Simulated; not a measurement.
Values are calculated unless marked as measured or tabulated.
Polarisability of the nobelium ion No2+, [Rn] 5f14, at imaginary frequency. Level of theory: scalar-relativistic Kohn-Sham, LDA (Slater exchange, Perdew-Wang correlation), spin-polarised, spherical densities, finite nucleus; Fermi nuclear charge, rms radius 5.9 fm (estimated from 0.836 A^(1/3) + 0.57 fm) (a radial shooting solver on a logarithmic mesh with Libxc functionals). Response by self-consistent Sternheimer equations with the Hartree and adiabatic LDA kernel, the relativistic mass of each level held fixed and spin-orbit coupling left out.

w (hartree),alpha1(iw) (bohr^3),alpha2(iw) (bohr^5)
0.00266,8.689,21.77
0.0143,8.685,21.77
0.0360,8.660,21.73
0.0697,8.581,21.62
0.118,8.395,21.35
0.186,8.043,20.81
0.280,7.495,19.85
0.413,6.771,18.38
0.605,5.899,16.35
0.892,4.859,13.71
1.35,3.655,10.48
2.12,2.406,6.925
3.59,1.312,3.658
6.94,0.5269,1.371
17.5,0.1199,0.2776

Static values: alpha1 = 8.690 bohr^3 (1.288 angstrom^3; uncoupled 21.05), alpha2 = 21.77 bohr^5, alpha3 = 250.8 bohr^7. C6 = 61.91, C8 = 842.0, triple-dipole C9 = 349.1 atomic units. One-pole (London) frequency 4 C6 / (3 alpha1^2) = 1.093 hartree, against 0.780 for minus the highest occupied eigenvalue.

Time and hardware: the run behind this needed 2.4 s of wall time on one thread (processor not recorded).
